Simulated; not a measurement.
Abstraction of H: C2H2F4O + SiH(CC)F2 → C2HF4O + C2H2F2Si

Gas-phase species: C2H2F4O (1,1′-oxybis[1,1-difluoromethane]) `FC(F)OC(F)F`, singlet; SiH(CC)F2, doublet; C2HF4O `F[C](F)OC(F)F`, doublet; C2H2F2Si `C#C[SiH](F)F`, singlet. A radical takes H: the energy is the difference in strength between two C–H bonds in different surroundings.

Shapes, held fixed at every level: PBE0-D4/def2-TZVP. Flexible molecules stand in one conformer, not always the lowest. Programs: an electronic-structure code. Electronic energies: no zero-point or thermal term.

```tsv
level	kind	ΔE (kJ/mol)
HF/def2-TZVPP	Hartree–Fock	-82.4
PBE-D4/def2-TZVPP	GGA	-127.4
r2SCAN-D4/def2-TZVPP	meta-GGA	-122.1
B3LYP-D4/def2-TZVPP	global hybrid	-127.7
wB97M-V/def2-TZVPP	range-separated hybrid	-122.7
wB97X-V/def2-TZVPP	range-separated hybrid	-126.2
B2PLYP/def2-TZVPP	double hybrid	-125.1
```

B2PLYP/def2-TZVPP gives ΔE = -125.1 kJ/mol; the levels span -127.7 to -82.4. The median of the levels is -125.1. No measured value is set beside it here. Spin contamination: SiH(CC)F2 (⟨S²⟩ up to 1.18). Open shells run unrestricted.

Cost: 31 timed runs behind this (inputs of 6 to 9 atoms) took 2.3 s to 5.4 min of wall time each (median 9.5 s), on 2 to 4 threads of AMD EPYC 7R13 or Arm Neoverse V1 (where recorded), plus one NVIDIA H100 GPU for one of the runs. Some hosts and some GPUs were shared with other jobs. The program was a development build.
